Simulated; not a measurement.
Reactions of CH₆FNSi (`N[SiH2]CF`).

Program: an electronic-structure code. Geometries: PBE0-D4/def2-TZVP. ΔE: electronic, gas phase. CBS: MP2 limit from def2 TZ/QZ plus the TZ coupled-cluster correction, frozen cores. This one scheme is used for every species. DFT in def2-TZVPP. def2 core potentials past Kr. For Ge, Se, Sn outer-core shells are correlated without core-valence functions, which leaves a few kJ/mol of doubt a bond. Scalar relativity is left out up to krypton. Each species was taken in one conformer, which may not be the lowest. Close contacts that the SMILES don't draw, and that count in the energies: Al···F 2.01 Å in `FC[SiH2][NH][AlH2]`.

```json
{"reaction": "`N[SiH2]CF` + `N=C=O` → `O=C=NCF` + `N[SiH3]`", "ωB97X-V (kcal/mol)": "7.2", "CCSD(T)/CBS(def2) (kcal/mol)": "8.4"}
{"reaction": "`N[SiH2]CF` + `[SH][GeH3]` → `N[SiH2][S][GeH3]` + `CF`", "ωB97X-V (kcal/mol)": "-20.8", "CCSD(T)/CBS(def2) (kcal/mol)": "-22.4"}
{"reaction": "`N[SiH2]CF` + `C#[C][SnH3]` → `FC[SiH2][SnH3]` + `C#CN`", "ωB97X-V (kcal/mol)": "21.0", "CCSD(T)/CBS(def2) (kcal/mol)": "23.9"}
{"reaction": "`N[SiH2]CF` + `[NH2][GeH3]` → `N[SiH2][CH2][GeH2][NH2]` + H–F", "ωB97X-V (kcal/mol)": "-25.5", "CCSD(T)/CBS(def2) (kcal/mol)": "-30.8"}
{"reaction": "`N[SiH2]CF` + H₂Se → `N[SiH2]C[SeH]` + H–F", "ωB97X-V (kcal/mol)": "-13.9", "CCSD(T)/CBS(def2) (kcal/mol)": "-18.7"}
{"reaction": "`N[SiH2]CF` + H₂S → `FC[SiH2]S` + NH₃", "ωB97X-V (kcal/mol)": "-2.6", "CCSD(T)/CBS(def2) (kcal/mol)": "-3.0"}
{"reaction": "`N[SiH2]CF` + `[OH][GeH3]` → `N[SiH2][O][GeH3]` + `CF`", "ωB97X-V (kcal/mol)": "-32.9", "CCSD(T)/CBS(def2) (kcal/mol)": "-34.1"}
{"reaction": "`N[SiH2]CF` + `N[SiH](F)OCF` → `N[SiH2]O[SiH](N)F` + `FCCF`", "ωB97X-V (kcal/mol)": "-40.6", "CCSD(T)/CBS(def2) (kcal/mol)": "-42.8"}
{"reaction": "`N[SiH2]CF` + `[NH2][AlH2]` → `FC[SiH2][NH][AlH2]` + NH₃", "ωB97X-V (kcal/mol)": "-7.3", "CCSD(T)/CBS(def2) (kcal/mol)": "-8.4"}
{"reaction": "`N[SiH2]CF` + `N[SiH](O)O` → `N[SiH2]O[SiH](N)O` + `CF`", "ωB97X-V (kcal/mol)": "-34.9", "CCSD(T)/CBS(def2) (kcal/mol)": "-35.6"}
```

Largest T1 diagnostic: 0.018, for `N=C=O`.

Wall times of runs on species here (2 to 15 atoms): PBE0-D4/def2-TZVPP single point (27 runs), 0.15 to 11 s each on 2 to 4 threads, plus one NVIDIA H100 GPU for 3 of the runs; wB97X-V/def2-TZVPP single point (27 runs), 0.4 to 20 s each on 2 to 4 threads, plus one NVIDIA H100 GPU for 3 of the runs; PBE0-D4/def2-TZVP relaxation (27 runs), 0.6 s to 3.9 min each on 2 to 4 threads, plus one NVIDIA H100 GPU for 3 of the runs; PBE0-D4/def2-TZVP vibrational analysis (19 runs), 1.2 s to 6.4 min each on 2 to 4 threads. They ran on various AMD EPYC, Arm Neoverse and Intel Xeon processors (where recorded). Some hosts and some GPUs were shared, and the program was a development build.
